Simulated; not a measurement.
Np XII, 82 electrons, occupied as [Xe] 4f14 5d9 6s2 6p2 6d1 (not the ground configuration). Calculated with a radial shooting solver on a logarithmic mesh with Libxc functionals: Dirac Kohn-Sham, SOGGA, spin-unpolarised, spherical densities, finite nucleus; open shells fill j = l - 1/2 first; Fermi nuclear charge, rms radius 5.7436 fm.

Normalised radial functions P(r) = r R(r) (large component), r in bohr:

r	5p3/2	6p1/2	6p3/2
0.0007179	0.0017	0.0106	0.0009
0.0009653	0.0030	0.0139	0.0016
0.001287	0.0051	0.0181	0.0027
0.001731	0.0087	0.0239	0.0046
0.002309	0.0146	0.0317	0.0077
0.003104	0.0245	0.0427	0.0129
0.00414	0.0400	0.0574	0.0210
0.005566	0.0652	0.0779	0.0343
0.007423	0.1023	0.1041	0.0538
0.009981	0.1572	0.1378	0.0827
0.01331	0.2283	0.1746	0.1200
0.0179	0.3137	0.2089	0.1648
0.02387	0.3884	0.2234	0.2039
0.03209	0.4136	0.1941	0.2167
0.0428	0.3278	0.0980	0.1710
0.05755	0.0792	-0.0713	0.0394
0.07676	-0.2775	-0.2462	-0.1481
0.1032	-0.5554	-0.3018	-0.2912
0.1376	-0.4445	-0.1147	-0.2254
0.1851	0.1489	0.2506	0.0934
0.2468	0.7465	0.4293	0.3937
0.3292	0.6522	0.1269	0.2932
0.4426	-0.2926	-0.4532	-0.2461
0.5903	-1.2228	-0.5885	-0.6093
0.7936	-1.3348	0.0525	-0.2306
1.059	-0.7759	0.8519	0.5951
1.423	-0.2420	1.0340	1.0274
1.898	-0.0391	0.5988	0.7291
2.552	-0.0024	0.1659	0.2463
3.404	-0.0001	0.0205	0.0377
4.576	0.0000	0.0008	0.0019

5p3/2: eigenvalue -375.70 eV, 3 radial nodes at r = 0.0616, 0.174, 0.410 bohr, <r> = 0.744 bohr, 90 % of the charge inside 1.05 bohr. 6p1/2: eigenvalue -177.14 eV, 4 radial nodes at r = 0.0514, 0.152, 0.352, 0.780 bohr, <r> = 1.35 bohr, 90 % of the charge inside 1.89 bohr. 6p3/2 (empty): eigenvalue -160.71 eV, 4 radial nodes at r = 0.0614, 0.172, 0.392, 0.863 bohr, <r> = 1.48 bohr, 90 % of the charge inside 2.05 bohr.

Timing: the run behind this took 0.27 s (wall time) on one thread (processor not recorded).
